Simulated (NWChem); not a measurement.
System: C$_{2}$H$_{6}$ClF$_{2}$InO; SMILES of its parts COC.[F][In]([F])[Cl]

Excerpt of the output:

```
             Northwest Computational Chemistry Package (NWChem) 7.3.0
             --------------------------------------------------------

                             Geometry "geometry" -> ""
                             -------------------------

 Output coordinates in angstroms (scale by  1.889725989 to convert to a.u.)

  No.       Tag          Charge          X              Y              Z
 ---- ---------------- ---------- -------------- -------------- --------------
    1 In                  49.0000     0.40800900    -0.38662900     0.09678800
    2 F                    9.0000     0.55655900    -0.08617400     2.02851600
    3 F                    9.0000     1.81758400     0.18035000    -1.14251600
    4 Cl                  17.0000    -1.01158500    -2.09437900    -0.60982800
    5 C                    6.0000    -1.31374800     2.19486200     0.93173500
    6 O                    8.0000    -0.60854900     1.59068000    -0.14151200
    7 C                    6.0000    -0.42582500     2.38087400    -1.30621800
    8 H                    1.0000    -2.37889500     2.31383700     0.67547500
    9 H                    1.0000    -1.19068500     1.53665600     1.80122600
   10 H                    1.0000    -0.87323700     3.17849400     1.16115500
   11 H                    1.0000    -0.00514300     3.36116500    -1.03005100
   12 H                    1.0000    -1.38413300     2.52109400    -1.83190700
   13 H                    1.0000     0.29490700     1.84838000    -1.93976600

 Effective nuclear repulsion energy (a.u.)     926.3699792396

                                 NWChem DFT Module
                                 -----------------

 Summary of "ao basis" -> "ao basis" (spherical)
 ------------------------------------------------------------------------------
       Tag                 Description            Shells   Functions and Types
 ---------------- ------------------------------  ------  ---------------------
 In                         def2-svp                10       26   4s4p2d
 F                          def2-svp                 6       14   3s2p1d
 Cl                         def2-svp                 8       18   4s3p1d
 C                          def2-svp                 6       14   3s2p1d
 O                          def2-svp                 6       14   3s2p1d
 H                          def2-svp                 3        5   2s1p

            General Information
            -------------------
          SCF calculation type: DFT
          Wavefunction type:  closed shell.
          No. of atoms     :    13
          No. of electrons :    82
           Alpha electrons :    41
            Beta electrons :    41
          Charge           :     0
          Spin multiplicity:     1
          Use of symmetry is: off; symmetry adaption is: off
          Maximum number of iterations: 150
          AO basis - number of functions:   144
                     number of shells:    66
          Convergence on energy requested:  1.00D-06
          Convergence on density requested:  1.00D-05
          Convergence on gradient requested:  5.00D-04

              XC Information
              --------------
                         B3LYP Method XC Potential
                     Hartree-Fock (Exact) Exchange  0.200
                        Slater Exchange Functional  0.800 local
                    Becke 1988 Exchange Functional  0.720 non-local
              Lee-Yang-Parr Correlation Functional  0.810
                  VWN I RPA Correlation Functional  0.190 local

             Grid Information
             ----------------
          Grid used for XC integration:  medium
          Radial quadrature: Mura-Knowles
          Angular quadrature: Lebedev.
          Tag              B.-S. Rad. Rad. Pts. Rad. Cut. Ang. Pts.
          ---              ---------- --------- --------- ---------
          In                  1.55      123          11.0       590
          F                   0.50       49          12.0       434
          Cl                  1.00       88          13.0       590
          C                   0.70       49          11.0       434
          O                   0.60       49          10.0       434
          H                   0.35       45          12.0       434
          Grid pruning is: on
          Number of quadrature shells:   726
          Spatial weights used:  Erf1

      Superposition of Atomic Density Guess
      -------------------------------------

 Sum of atomic energies:       -1028.89529280

      Non-variational initial energy
      ------------------------------

 Total energy =   -1001.827766
 1-e energy   =   -2549.606402
 2-e energy   =     998.749513
 HOMO         =      -0.357043
 LUMO         =      -0.100147

   convergence    iter        energy       DeltaE   RMS-Dens  Diis-err
 ---------------- ----- ----------------- --------- --------- ---------
 d= 0,ls=0.0,diis     1  -1004.6570889415 -1.55D+03  1.78D-02  1.42D+00
 d= 0,ls=0.0,diis     2  -1004.3135421222  3.44D-01  1.07D-02  5.59D+00
 d= 0,ls=0.0,diis     3  -1004.8251735429 -5.12D-01  1.88D-03  5.22D-02
 d= 0,ls=0.0,diis     4  -1004.8281759337 -3.00D-03  8.33D-04  2.43D-02
 d= 0,ls=0.0,diis     5  -1004.8312036865 -3.03D-03  9.69D-05  3.45D-04
  Resetting Diis
 d= 0,ls=0.0,diis     6  -1004.8312265990 -2.29D-05  4.13D-05  9.06D-05
 d= 0,ls=0.0,diis     7  -1004.8312354387 -8.84D-06  2.04D-05  2.69D-06
 d= 0,ls=0.0,diis     8  -1004.8312351289  3.10D-07  1.16D-05  5.63D-06
 d= 0,ls=0.0,diis     9  -1004.8312357573 -6.28D-07  1.25D-06  7.39D-08

         Total DFT energy =    -1004.831235757321
      One electron energy =    -2554.266514562888
           Coulomb energy =     1088.211974907398
    Exchange-Corr. energy =      -87.805819062197
 Nuclear repulsion energy =      549.029122960365

 Numeric. integr. density =       82.000016977574

                       DFT Final Molecular Orbital Analysis
                       ------------------------------------

 Vector   39  Occ=2.000000D+00  E=-3.316186D-01
              MO Center= -7.5D-01,  1.6D+00, -1.9D-01, r^2= 3.4D+00
   Bfn.  Coefficient  Atom+Function         Bfn.  Coefficient  Atom+Function
  ----- ------------  ---------------      ----- ------------  ---------------
    90      0.444080   6 O  px               93      0.335506   6 O  px
    92      0.191144   6 O  pz              115      0.186290   8 H  s
   135      0.186337  12 H  s                91      0.179970   6 O  py
   125     -0.151721  10 H  s               130     -0.151534  11 H  s
    95      0.144287   6 O  pz               76     -0.139720   5 C  px

 Vector   40  Occ=2.000000D+00  E=-3.110353D-01
              MO Center= -9.2D-01, -1.9D+00, -5.6D-01, r^2= 1.7D+00
   Bfn.  Coefficient  Atom+Function         Bfn.  Coefficient  Atom+Function
  ----- ------------  ---------------      ----- ------------  ---------------
    65      0.438260   4 Cl px               66     -0.421709   4 Cl py
    62      0.325237   4 Cl px               63     -0.312799   4 Cl py
    59      0.189643   4 Cl px               60     -0.182315   4 Cl py
    67      0.138760   4 Cl pz               64      0.102989   4 Cl pz
    21      0.084660   1 In d  2             15     -0.065676   1 In py

 Vector   41  Occ=2.000000D+00  E=-3.082299D-01
              MO Center= -9.0D-01, -2.0D+00, -5.6D-01, r^2= 1.6D+00
   Bfn.  Coefficient  Atom+Function         Bfn.  Coefficient  Atom+Function
  ----- ------------  ---------------      ----- ------------  ---------------
    67      0.580159   4 Cl pz               64      0.431688   4 Cl pz
    61      0.251303   4 Cl pz               65     -0.230278   4 Cl px
    62     -0.171343   4 Cl px               59     -0.099746   4 Cl px
    16      0.084373   1 In pz               32     -0.071317   2 F  pz
    44      0.070081   3 F  px               18      0.059024   1 In d -1

 Vector   42  Occ=0.000000D+00  E=-7.616637D-02
              MO Center=  4.3D-01, -6.6D-01,  8.2D-02, r^2= 4.0D+00
   Bfn.  Coefficient  Atom+Function         Bfn.  Coefficient  Atom+Function
  ----- ------------  ---------------      ----- ------------  ---------------
     4      0.647791   1 In s                 3      0.637536   1 In s
     1     -0.394927   1 In s                65     -0.271807   4 Cl px
    66     -0.266024   4 Cl py               89     -0.226911   6 O  s
    32     -0.216080   2 F  pz               58     -0.189061   4 Cl s
    35      0.187163   2 F  pz               29     -0.177127   2 F  s

 Vector   43  Occ=0.000000D+00  E= 7.744125D-03
              MO Center= -2.5D-02,  1.4D-01, -3.1D-02, r^2= 6.7D+00
   Bfn.  Coefficient  Atom+Function         Bfn.  Coefficient  Atom+Function
  ----- ------------  ---------------      ----- ------------  ---------------
    89      0.567764   6 O  s                14      0.498624   1 In px
    15     -0.396429   1 In py               75      0.322628   5 C  s
   103      0.323280   7 C  s                11      0.317199   1 In px
    12     -0.252282   1 In py              126     -0.225945  10 H  s
   131     -0.226476  11 H  s               109     -0.217875   7 C  pz

[...]

 DFT Linear Response polarizability / au
 Frequency  =       0.0773000 / au
 Wavelength =     589.4353558 / nm
              X              Y              Z
 -----------------------------------------------
 X      58.8380003      4.9884827      0.2377850
 Y       4.9884709     69.8040637      2.8576936
 Z       0.2377841      2.8576983     59.6194742
 -----------------------------------------------
 Eigenvalues =      56.6436422     72.3311272     59.2867687
 Isotropic   =      62.7538460
 Anisotropic =      14.5471405
 -----------------------------------------------

 Magnetic Dipole Response Matrix (nonzero elements):
```

Level: B3LYP/def2-SVP with def2 effective core potentials on In. Structure relaxed at the PBE0/def2-SVP level. Not confirmed as a minimum by frequencies. def2 effective core potentials on In; no spin-orbit coupling.

Write an input that gives this output.

One answer among several that fit: the input that was run:
```
start job
memory heap 200 mb stack 900 mb global 1100 mb
geometry units angstroms noautosym nocenter noautoz
  In     0.408009    -0.386629     0.096788
  F      0.556559    -0.086174     2.028516
  F      1.817584     0.180350    -1.142516
  Cl    -1.011585    -2.094379    -0.609828
  C     -1.313748     2.194862     0.931735
  O     -0.608549     1.590680    -0.141512
  C     -0.425825     2.380874    -1.306218
  H     -2.378895     2.313837     0.675475
  H     -1.190685     1.536656     1.801226
  H     -0.873237     3.178494     1.161155
  H     -0.005143     3.361165    -1.030051
  H     -1.384133     2.521094    -1.831907
  H      0.294907     1.848380    -1.939766
end
basis spherical
  In library def2-svp
  F library def2-svp
  Cl library def2-svp
  C library def2-svp
  O library def2-svp
  H library def2-svp
end
ecp
  In library def2-ecp
end
dft
  xc b3lyp
  iterations 150
end
property
  response 1 0.0773
end
task dft property
```
